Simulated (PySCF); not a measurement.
The multiplicity was assumed; other spin states weren't computed. The geometry has D4d symmetry (within 0.05 Å) and had no frequency check at the DFT level, so a distortion to lower symmetry isn't ruled out.

```xyz
17

Ni     0.0001     0.0000     0.0000
C      0.9596    -0.4005     1.6994
C      0.4031     0.9559     1.7009
C     -0.9533     0.3994     1.7031
C     -0.3968    -0.9570     1.7017
H      1.9688    -0.8226     1.7712
H      0.8253     1.9650     1.7743
H     -1.9623     0.8214     1.7788
H     -0.8187    -1.9661     1.7760
C      0.9542     0.3984    -1.7029
C     -0.4010     0.9578    -1.7002
C     -0.9604    -0.3973    -1.6996
C      0.3947    -0.9568    -1.7023
H      1.9641     0.8182    -1.7785
H     -0.8209     1.9679    -1.7730
H     -1.9706    -0.8171    -1.7716
H      0.8144    -1.9668    -1.7772
```

Charge 0, multiplicity 1.

**Question.** Give the Mulliken and meta-Löwdin atomic charges from TPSSh-D3(BJ)/def2-TZVP // PBE-D3(BJ)/def2-SVP run with PySCF.

**Answer.** 
```tsv
atom	Mulliken (e)	meta-Löwdin (e)
Ni1	0.34	0.89
C2	-0.17	-0.24
C3	-0.17	-0.24
C4	-0.17	-0.24
C5	-0.17	-0.24
H6	0.13	0.13
H7	0.13	0.13
H8	0.13	0.13
H9	0.13	0.13
C10	-0.17	-0.24
C11	-0.17	-0.24
C12	-0.17	-0.24
C13	-0.17	-0.24
H14	0.13	0.13
H15	0.13	0.13
H16	0.13	0.13
H17	0.13	0.13
```
